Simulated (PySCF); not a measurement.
C$_{4}$H$_{5}$Si, charge +1, singlet, at a GFN2-xTB geometry (a state made from the parent by changing its charge).

The PySCF input:
```python
from pyscf import gto, scf, dft

mol = gto.M(
    atom='''
C    -0.587223   -1.342331   -0.016655
C     0.724839   -1.115559   -0.214029
Si    1.004106    0.745844   -0.102624
C    -0.829713    1.037659    0.224748
C    -1.438904   -0.162664    0.223734
H    -1.031313   -2.325599   -0.026554
H     1.442158   -1.897727   -0.398608
H     2.163140    1.606766   -0.221082
H    -1.348344    1.967412    0.389020
H    -2.497121   -0.295300    0.387175
''',
    basis='sto-3g',
    charge=1,
    spin=0,
    verbose=4,
)

mf = dft.RKS(mol)
mf.xc = 'revpbe'
mf = mf.density_fit(auxbasis='def2-universal-jkfit')
mf.kernel()
```

Q: What Mulliken (on the basis functions themselves) charges in atom order does DF-REVPBE/STO-3G (PySCF) give?

A: C1 -0.03, C2 -0.21, Si3 0.90, C4 -0.21, C5 -0.03, H6 0.15, H7 0.14, H8 0.01, H9 0.14, H10 0.15

Q: What is the computed number of basis functions (DF-REVPBE/STO-3G)?

A: 34

Q: What is the computed HOMO-LUMO gap (DF-REVPBE/STO-3G)?

A: 1.16 eV
